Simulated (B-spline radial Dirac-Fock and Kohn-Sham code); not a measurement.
Form factor and incoherent scattering function of Pu³⁰⁺

System: Pu³⁰⁺ in the configuration [Kr] 4d10 4f14 5s2 5p2.

The computed values come from a B-spline atomic structure program: configuration-average Dirac-Fock orbitals. f₀ is the Fourier transform of the spherical electron density, S the Waller-Hartree incoherent function, and s = sin θ/λ.

```
s (Å⁻¹)      f₀       S
      0  64.000   0.000
   0.09  63.633   0.317
   0.11  63.454   0.470
   0.13  63.240   0.653
   0.16  62.855   0.977
   0.19  62.396   1.359
   0.23  61.674   1.949
   0.28  60.608   2.797
   0.33  59.378   3.745
    0.4  57.418   5.190
   0.49  54.581   7.159
   0.59  51.158   9.384
   0.71  46.897  11.996
   0.86  41.662  15.097
   1.04  35.900  18.558
   1.25  30.185  22.238
   1.51  24.671  26.289
   1.83  19.932  30.664
   2.21  16.435  35.277
   2.66  13.959  40.004
   3.22  11.757  44.585
   3.88   9.469  48.385
   4.69   7.235  51.639
```

f₀ starts at the number of electrons, 64, and has fallen to half at s ≈ 1.18 Å⁻¹. The sum of ⟨r²⟩ over the electrons is 6.172 bohr².
